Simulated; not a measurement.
The same ligand exchange along the group Mg, Zn, Cd.

Isolated molecules relaxed with PBE0-D4/def2-TZVP; ΔE leaves out vibrations. CCSD(T)/CBS adds triple-zeta CCSD(T) − MP2 to the extrapolated MP2 energy (def2 sets, frozen cores). This one scheme is used for every species. Functionals use def2-TZVPP. def2 core potentials past Kr. For Cd, Mg outer-core shells are correlated without core-valence functions, which leaves a few kJ/mol of doubt a bond. Scalar relativity is left out up to krypton. One conformer a species, not always the lowest.

```csv
reaction,B97M-V (kJ/mol),LDA (SPW92) (kJ/mol),PBE0-D4 (kJ/mol),CCSD(T)/CBS(def2) (kJ/mol)
`C[N](C)[Mg][F]` + HCl → `[F][Mg][Cl]` + dimethylamine,-162,-144,-158,-153
`C[N](C)[Zn][F]` + HCl → `[F][Zn][Cl]` + dimethylamine,-126,-103,-124,-126
`C[N](C)[Cd][F]` + HCl → `[F][Cd][Cl]` + dimethylamine,-141,-117,-139,-138
```

Largest T1 diagnostic: 0.016, for `[F][Zn][Cl]`.

Wall-clock times of runs on species here: PBE0-D4/def2-TZVP vibrational analysis (8 runs), 1.5 s to 3.8 min each. They ran on 2 to 4 threads of Arm Neoverse V1 or Intel Xeon Platinum 8488C (where recorded). Some shared hosts; development build.
